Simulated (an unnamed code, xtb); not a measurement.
# Relative energy of two conformers of CH5GaO3

Structure I is `C[O][Ga]([OH])[OH]`, a singlet and structure II is `C[O][Ga]([OH])[OH]`, a singlet. Both are isolated molecules in the gas phase, relaxed with PBE0-D4/def2-SVP.

I (Å):

```json
{"atom": "C", "x (Å)": "0.0708", "y (Å)": "-1.6546", "z (Å)": "0.1076"}
{"atom": "Ga", "x (Å)": "0.0449", "y (Å)": "1.1581", "z (Å)": "-0.1839"}
{"atom": "O", "x (Å)": "0.4862", "y (Å)": "-0.5178", "z (Å)": "-0.5869"}
{"atom": "O", "x (Å)": "-1.0071", "y (Å)": "1.5716", "z (Å)": "1.1810"}
{"atom": "O", "x (Å)": "0.6896", "y (Å)": "2.4509", "z (Å)": "-1.2005"}
{"atom": "H", "x (Å)": "0.9373", "y (Å)": "-2.1893", "z (Å)": "0.5376"}
{"atom": "H", "x (Å)": "-0.4467", "y (Å)": "-2.3560", "z (Å)": "-0.5715"}
{"atom": "H", "x (Å)": "-0.6253", "y (Å)": "-1.4403", "z (Å)": "0.9431"}
{"atom": "H", "x (Å)": "-1.3123", "y (Å)": "0.8125", "z (Å)": "1.6872"}
{"atom": "H", "x (Å)": "1.2457", "y (Å)": "2.1138", "z (Å)": "-1.9108"}
```

II (Å):

| atom | x (Å) | y (Å) | z (Å) |
| --- | --- | --- | --- |
| C | 0.1639 | -1.8024 | 0.1074 |
| Ga | -0.0090 | 0.9885 | -0.1365 |
| O | 0.5795 | -0.6304 | -0.5398 |
| O | -1.1922 | 1.1861 | 1.1693 |
| O | 0.5924 | 2.3909 | -1.0389 |
| H | 1.0368 | -2.3357 | 0.5242 |
| H | -0.3277 | -2.4831 | -0.6106 |
| H | -0.5448 | -1.6216 | 0.9358 |
| H | -1.4457 | 2.1038 | 1.3124 |
| H | 1.2300 | 2.1527 | -1.7204 |

Task: Estimate which is lower in electronic energy at CCSD(T)/def2-SVP + ΔMP2/def2-TZVPP, and by roughly how much.

Result: The CCSD(T)/def2-SVP + ΔMP2/def2-TZVPP calculation puts structure II lower, by 6.35 kJ/mol.

The same difference at several levels:

```csv
level,geometry,E(II) − E(I) (kJ/mol),departure from the last row (kJ/mol),"job, with rough time for the two"
PBE0-D4/def2-SVP,PBE0-D4/def2-SVP,−6.89,−0.54,"optimisation, 38 s"
HF/def2-SVP,PBE0-D4/def2-SVP,−8.50,−2.15,part of the CCSD(T) run
MP2/def2-SVP,PBE0-D4/def2-SVP,−7.89,−1.54,part of the CCSD(T) run
CCSD(T)/def2-SVP,PBE0-D4/def2-SVP,−7.67,−1.32,single point
CCSD(T)/def2-SVP + ΔMP2/def2-TZVPP,PBE0-D4/def2-SVP,−6.35,,"single point, 47 s"
```

The levels shown agree on the order. The largest departure from CCSD(T)/def2-SVP + ΔMP2/def2-TZVPP is that of HF/def2-SVP, 2.15 kJ/mol. Levels run at GFN2-xTB geometries aren't shown. The last row adds to CCSD(T) the change of the MP2 difference between the two basis sets, here +1.32 kJ/mol.

With thermal terms from frequencies at re-optimised GFN2-xTB minima (ideal gas, soft modes damped towards free rotors, one conformer each, 298.15 K, 1 atm): on the last row, ΔE + ΔZPE = −4.47, ΔH = −5.45, ΔG = −2.94 kJ/mol.

The correlated steps freeze 13 core orbitals; the filled d shell of Ga is correlated, in a basis made for valence electrons. Run with the unnamed code, xtb 6.7.1; the last row on 2 threads of Intel(R) Xeon(R) Platinum 8259CL CPU @ 2.50GHz (Skylake/Cascade Lake) on a shared host.

Wall times with 10 atoms in the input: unnamed code (9 runs), 0.48 to 84 s each. They ran on 2 threads of Intel Xeon Platinum 8259CL (Skylake/Cascade Lake). The times give a sense of scale. The machines were shared with other jobs. The unnamed code was a development build.
